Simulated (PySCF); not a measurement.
## $^{17}$O chemical shifts

- GIAO PBE0/pcSseg-1 shieldings
- geometry: GFN2-xTB
- program: PySCF 2.14.0 with density-fitted response routines
- no solvent model, non-relativistic, fast rotation and ring inversion assumed for equivalent nuclei, one computed conformer

Shieldings were converted by a linear fit to measured shifts: $^{17}$O: δ = 266.70 − 0.911σ (rms 10.7 ppm, 155 shifts, 12.2 ppm with the 3 outliers that the fit left out vs liquid water, solution or neat liquid). A few per cent of atoms miss by over 2 rms, more outside the fitted compound classes.

Give the $^{17}$O shifts of `CO[Si@H]1N(C)CCN1C=O`, `CC[C@](CO)(O[SiH3])[SiH2]C`, `CC[C@](C)(C[SiH2]O)O[SiH3]`, `C=C(O[SiH2]N(C)C)C(N)=O`, `FC/C=C/[SiH2][C@H]([SiH3])O[SiH3]`, `COC(=O)[C@H]1CC[Si]1(N)N`, `C[SiH2][Si@@H](C)[SiH2][C@@H](F)C=O`.

## Answers


| compound | environment | δ (ppm) |
| --- | --- | --- |
| [CH3:1][O:2][Si@H:3]1[N:4]([CH3:5])[CH2:6][CH2:7][N:8]1[CH:9]=[O:10] | O10: amide-type carbonyl oxygen | 345.6 |
| [CH3:1][O:2][Si@H:3]1[N:4]([CH3:5])[CH2:6][CH2:7][N:8]1[CH:9]=[O:10] | O2: oxygen bonded to C, Si | -5.1 |
| [CH3:1][CH2:2][C@:3]([CH2:4][OH:5])([O:6][SiH3:7])[SiH2:8][CH3:9] | O6: oxygen bonded to C, Si | -12.2 |
| [CH3:1][CH2:2][C@:3]([CH2:4][OH:5])([O:6][SiH3:7])[SiH2:8][CH3:9] | O5: alcohol oxygen | -21.2 |
| [CH3:1][CH2:2][C@:3]([CH3:4])([CH2:5][SiH2:6][OH:7])[O:8][SiH3:9] | O8: oxygen bonded to C, Si | 8.4 |
| [CH3:1][CH2:2][C@:3]([CH3:4])([CH2:5][SiH2:6][OH:7])[O:8][SiH3:9] | O7: oxygen bonded to Si, H | -27.2 |
| [CH2:1]=[C:2]([O:3][SiH2:4][N:5]([CH3:6])[CH3:7])[C:8]([NH2:9])=[O:10] | O10: amide-type carbonyl oxygen | 310.3 |
| [CH2:1]=[C:2]([O:3][SiH2:4][N:5]([CH3:6])[CH3:7])[C:8]([NH2:9])=[O:10] | O3: oxygen bonded to C, Si | 58.9 |
| FC/C=C/[SiH2][C@H]([SiH3])O[SiH3] | oxygen bonded to C, Si | -55.5 |
| [CH3:1][O:2][C:3](=[O:4])[C@H:5]1[CH2:6][CH2:7][Si:8]1([NH2:9])[NH2:10] | O4: ester carbonyl oxygen | 326.6 |
| [CH3:1][O:2][C:3](=[O:4])[C@H:5]1[CH2:6][CH2:7][Si:8]1([NH2:9])[NH2:10] | O2: ester alkoxy oxygen | 129.9 |
| C[SiH2][Si@@H](C)[SiH2][C@@H](F)C=O | aldehyde oxygen | 573.2 |

In solution the two oxygens of a carboxylic acid give one averaged line by proton exchange, and hydrogen bonding shields acid and N–H amide carbonyl oxygens by tens of ppm; neither is in these numbers.

Time and hardware: 7 timed runs behind this (PBE0/pcSseg-1 NMR shielding; inputs of 22 to 25 atoms) needed 58 s to 2.2 min of wall time each (median 1.9 min), on one thread of Arm Neoverse N1 or Arm Neoverse V1. The hosts were shared with other jobs.
